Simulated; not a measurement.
A run on CH₉GaSi₂ (`[SiH3][CH]([SiH3])[GaH2]`) with other settings.

```yaml
crystal:
  periodic: [false, false, false]
  atoms:
    - {symbol: Si, position_ang: [-0.723109, 1.397473, -0.654772]}
    - {symbol: C, position_ang: [-0.416973, -0.350878, -0.072457]}
    - {symbol: Si, position_ang: [1.186530, -1.006565, -0.765546]}
    - {symbol: Ga, position_ang: [-0.433418, -0.386910, 1.900260]}
    - {symbol: H, position_ang: [-1.118989, 1.429578, -2.088876]}
    - {symbol: H, position_ang: [-1.810916, 2.051241, 0.130798]}
    - {symbol: H, position_ang: [0.509320, 2.211905, -0.479791]}
    - {symbol: H, position_ang: [-1.237389, -0.987197, -0.422781]}
    - {symbol: H, position_ang: [1.242625, -0.872119, -2.248158]}
    - {symbol: H, position_ang: [2.332767, -0.255498, -0.186330]}
    - {symbol: H, position_ang: [1.362156, -2.447714, -0.430071]}
    - {symbol: H, position_ang: [-1.487855, -1.284834, 2.635173]}
    - {symbol: H, position_ang: [0.595262, 0.501538, 2.682552]}
basis:
  gaussian: {orbitals: def2-mTZVP}
hamiltonian: {xc: {name: CAM-B3LYP}, dispersion: d3bj}
output: {forces: true}
```

```sh
$ dft run in.yaml --threads 4 --pin off --events-out ev --progress --plain --max-ram 10444MiB
```

Shortened log:

```
Functional definition: CAM-B3LYP
1197 factors; integrals over basis functions are off by at most 1.1e-3 eV
432 factors; integrals over basis functions are off by at most 8.3e-6 eV
mean field evaluation 1: about -69313.9272 eV, gradient 5.3e1 eV
mean field evaluation 2: about -69311.5816 eV, gradient 6.0e1 eV
mean field evaluation 4: about -69319.4148 eV, gradient 1.6e0 eV
mean field evaluation 8: about -69319.4604 eV, gradient 6.5e-2 eV
mean field evaluation 16: about -69319.4604 eV, gradient 3.5e-5 eV
mean field -69319.46037973 eV, -2547.4431825374 hartree, gradient 3.5e-5 eV, S^2 0.000000; 0 other end points of the search recorded, 0 dependent functions left out
reference -69319.46053651 eV, -2547.4431882990 hartree; 37, 37 occupied and 89, 89 virtual orbitals, 1197 factors
Total energy: -69319.76107707 eV, -2547.4542329607 hartree
Atom 0 at    -0.723109     1.397473    -0.654772 Å, force    -0.090513     0.185882    -0.058861 eV/Å
Atom 1 at    -0.416973    -0.350878    -0.072457 Å, force    -0.041246    -0.018598     0.016855 eV/Å
Atom 2 at     1.186530    -1.006565    -0.765546 Å, force     0.149385    -0.120681    -0.060311 eV/Å
Atom 3 at    -0.433418    -0.386910     1.900260 Å, force    -0.023716    -0.038719     0.019525 eV/Å
Atom 4 at    -1.118989     1.429578    -2.088876 Å, force     0.040994     0.007534     0.125659 eV/Å
Atom 5 at    -1.810916     2.051241     0.130798 Å, force     0.101611    -0.052328    -0.079667 eV/Å
Atom 6 at     0.509320     2.211905    -0.479791 Å, force    -0.116296    -0.067113    -0.022239 eV/Å
Atom 7 at    -1.237389    -0.987197    -0.422781 Å, force     0.074593     0.056233     0.043270 eV/Å
Atom 8 at     1.242625    -0.872119    -2.248158 Å, force     0.002428    -0.010520     0.134457 eV/Å
Atom 9 at     2.332767    -0.255498    -0.186330 Å, force    -0.095018    -0.075370    -0.060952 eV/Å
Atom 10 at     1.362156    -2.447714    -0.430071 Å, force    -0.004136     0.130040    -0.035059 eV/Å
Atom 11 at    -1.487855    -1.284834     2.635173 Å, force     0.039162     0.035364    -0.006772 eV/Å
Atom 12 at     0.595262     0.501538     2.682552 Å, force    -0.037249    -0.031724    -0.015904 eV/Å
Dipole moment:    -0.120286    -0.100955     0.007711 e Å
```

Run time 2.7 s (4 threads of an Arm Neoverse V2 on a shared host); peak host memory 0.51 GiB.
